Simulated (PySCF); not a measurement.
A side-by-side comparison of computed properties.

First species: C3H11OSSi (charge +1).
SMILES: `C[S+](C)CO[SiH3]`

Second species: BCl2Ph, C6H5BCl2.
Z-matrix (Å and degrees, PBE0-D3(BJ)/def2-SVP geometry), rows numbered from 1:
```
B 
Cl  1  1.7578
Cl  1  1.7575  2  117.10
C   1  1.5472  2  121.46  3   179.84
C   4  1.4074  1  120.95  2    -1.53
C   5  1.3908  4  121.03  1  -179.89
C   6  1.3955  5  119.86  4    -0.16
C   7  1.3955  6  120.11  5     0.07
C   8  1.3908  7  119.86  6     0.07
H   5  1.0926  4  119.13  1     0.01
H   6  1.0925  5  120.06  4   179.85
H   7  1.0930  6  119.95  5  -179.94
H   8  1.0925  7  120.09  6  -179.96
H   9  1.0926  4  119.14  1    -0.04
```

Levels: wB97X-D/def2-SVPD for HOMO energy, LUMO energy, HOMO–LUMO gap and static isotropic polarisability; TDDFT wB97X-D/def2-SVPD for lowest singlet excitation; TDA wB97X-D/def2-SVPD for lowest triplet excitation (Tamm–Dancoff); ΔSCF wB97X-D/def2-SVPD for vertical ionisation energy and vertical electron affinity. Geometries: PBE0-D3(BJ)/def2-SVP. Each structure is a single optimised conformer of the isolated species, non-relativistic unless stated; the electronic structure was computed with PySCF and density fitting.

The conformers computed, where there is a choice (atom-mapped SMILES and torsion angles):
- `[CH3:1][S+:2]([CH3:3])[CH2:4][O:5][SiH3:6]`: C1–S2–C4–O5 -166°, S2–C4–O5–Si6 -96°

Values for the first species:

* HOMO energy: -14.50 eV
* LUMO energy: -2.92 eV
* HOMO–LUMO gap: 11.58 eV
* Lowest singlet excitation: 7.13 eV
* Lowest triplet excitation (Tamm–Dancoff): 6.28 eV
* Static isotropic polarisability: 83.4 au
* Vertical ionisation energy: 14.72 eV
* Vertical electron affinity: 2.82 eV

Task: Estimate the same properties for the second species, and the change in each.

Result: 
```
                                property      first    second  second less first
                             HOMO energy  -14.50 eV  -9.52 eV           +4.98 eV
                             LUMO energy   -2.92 eV  -0.49 eV           +2.43 eV
                           HOMO–LUMO gap   11.58 eV   9.03 eV           -2.55 eV
               lowest singlet excitation    7.13 eV   4.83 eV           -2.30 eV
lowest triplet excitation (Tamm–Dancoff)    6.28 eV   3.74 eV           -2.54 eV
         static isotropic polarisability    83.4 au  110.1 au           +26.7 au
              vertical ionisation energy   14.72 eV   9.57 eV           -5.15 eV
              vertical electron affinity    2.82 eV   0.55 eV           -2.27 eV
```

On the first: The principal polarisabilities are 69.1, 80.6 and 100.6 au; their mean is the isotropic value. The vertical singlet–triplet gap S1 − T1 is 0.85 eV (TDDFT singlet less Tamm–Dancoff triplet; S1: HOMO→LUMO, weight 0.74; T1: HOMO→LUMO, weight 0.66).

On the second: The polarisability is 16.31 Å³ as a volume (1 au = 0.148185 Å³), or 1.38 au for each of the 80 electrons. No computed singlet falls in the visible range (750 to 380 nm, 1.65 to 3.26 eV); S1 lies 1.57 eV above its blue end.

Time and hardware: of two timed runs behind this (TDDFT wB97X-D/def2-SVPD; inputs of 14 to 17 atoms), the shorter needed 3.1 min of wall time and the longer 6.6 min, on one thread of Intel Xeon at 2.5 GHz (where recorded). Some hosts were shared with other jobs, which can slow a run.
